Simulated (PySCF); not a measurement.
[PySCF 2.14: coordinates at the GFN2-xTB level; shielding tensors at PBE0/pcSseg-1 (GIAO); single conformer; no solvent; no relativistic terms; fast rotation and ring inversion assumed for equivalent nuclei]

δ = σ(ref) − σ, references computed at the same level: TMS for ¹H (σ = 31.72 ppm), ¹³C (σ = 186.93 ppm). Shifts are as computed. Against solution values, carbons near 30 ppm lie about +3 ppm off and those near 130 ppm about +5 ppm. Of 1211 compounds with measured shifts, 218 miss one by over three times the rms of a fit or turn the order of signals round; such compounds aren't used in these exercises. OH and NH positions are gas-phase values without hydrogen bonding to other molecules.

Q: Order these molecules by the shift of their most deshielded carbon-bound hydrogen, lowest δ first.
A. COC[SiH2]n1cccc1
B. C=Cn1ccc(F)n1
C. COc1nnncc1F

A: A (6.59 ppm, hydrogen on an aromatic CH), B (7.12 ppm, hydrogen on an aromatic CH next to a ring nitrogen), C (8.99 ppm, hydrogen on an aromatic CH next to a ring nitrogen).

Q: Order these molecules by the shift of their most shielded carbon-bound hydrogen, lowest δ first.
A. COc1nnncc1F
B. C=Cn1ccc(F)n1
C. COC[SiH2]n1cccc1
D. Cc1coc(CC[SiH3])n1

A: D (1.13 ppm, hydrogen on an sp3 CH2 bonded to Si), C (3.51 ppm, hydrogen on a methyl carbon bonded to O), A (4.55 ppm, hydrogen on a methyl carbon bonded to O), B (5.15 ppm, hydrogen on a terminal =CH2 carbon).

Q: How many ¹³C and ¹H signals does each give (equivalence by symmetry and fast rotation, but not about amide C–N or C=N bonds)? `C=Cn1ccc(F)n1`, `NC(F)(F)F`, `COC[SiH2]n1cccc1`, `COc1nnncc1F`, `Cc1coc(CC[SiH3])n1`

A: C=Cn1ccc(F)n1: 5 C, 5 H; NC(F)(F)F: 1 C, 1 H; COC[SiH2]n1cccc1: 4 C, 5 H; COc1nnncc1F: 4 C, 2 H; Cc1coc(CC[SiH3])n1: 6 C, 5 H.

Timing: 5 timed runs behind this (PBE0/pcSseg-1 NMR shielding; inputs of 7 to 20 atoms) took 9.5 to 78 s of wall time each (median 33 s), on one thread of various Arm Neoverse processors (where recorded). Some hosts were shared, so the times are rough.
